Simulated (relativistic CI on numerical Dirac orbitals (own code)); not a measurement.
Judd-Ofelt analysis for No4+

Method of calculation: Dirac-Coulomb-Breit CI, KLI orbitals optimised for each configuration, model QED (radiative potential, 1s self-energy scaled to tabulated hydrogen-like ionisation energies), valence Slater integrals scaled by 0.8 (own radial code, finite nucleus).

Configuration 5f12 alone, in intermediate coupling. Take Ω₂ = 2.59, Ω₄ = 3.36, Ω₆ = 2.33 (10⁻²⁰ cm²) and refractive index n = 1.79 as given. A_ED = 64π⁴e²ν³ n(n² + 2)²/[27h(2J + 1)] Σ Ω_λ |U^λ|², in Gaussian units with ν in cm⁻¹, and A_MD is n³ times the free-ion magnetic-dipole rate; a dash marks a rate that is forbidden or under 2 % of the level's free-ion decay.

Emitting level 3P_0 at 32503 cm⁻¹ (radiative decay alone: multiphonon quenching in a host is left out, and the level can lie too high or too low):

```csv
To,ν (cm⁻¹),U² squared,U⁴ squared,U⁶ squared,Free-ion A(M1) (s⁻¹)
3H_6,32503,0.0000,0.0000,0.0881,-
3F_4,28903,0.0000,0.3310,0.0000,-
1D_2,17937,0.4824,0.0000,0.0000,-
3H_5,15037,0.0000,0.0000,0.0000,-
3F_4,11085,0.0000,0.0370,0.0000,-
3F_3,10109,0.0000,0.0000,0.0000,-
```

Question: Give the rates, branching ratios and the radiative lifetime.

Answer: The rates are:

```
  To  λ (nm)  A_ED (s⁻¹)  A_MD (s⁻¹)  β (%)
3H_6     308       27500           0   17.1
3F_4     346      105000           0   65.1
1D_2     557       28100           0   17.5
3H_5     665           0           0    0.0
3F_4     902         660           0    0.4
3F_3     989           0           0    0.0
```

τ_rad = 6.22e-06 s. Computed level positions enter as ν³, so measured ones would change the rates. For the strongest line (346 nm) and an assumed effective width Δλ = 3.6 nm (300 cm⁻¹), the Füchtbauer-Ladenburg formula σ = λ⁴A/(8πcn²Δλ) gives a peak emission cross-section of 17 × 10⁻²⁰ cm². The line to 1D_2 has a large U² element and is therefore hypersensitive to the surroundings through Ω₂.

Cost: the calculation behind this took 0.25 s of wall time on one thread (processor not recorded).
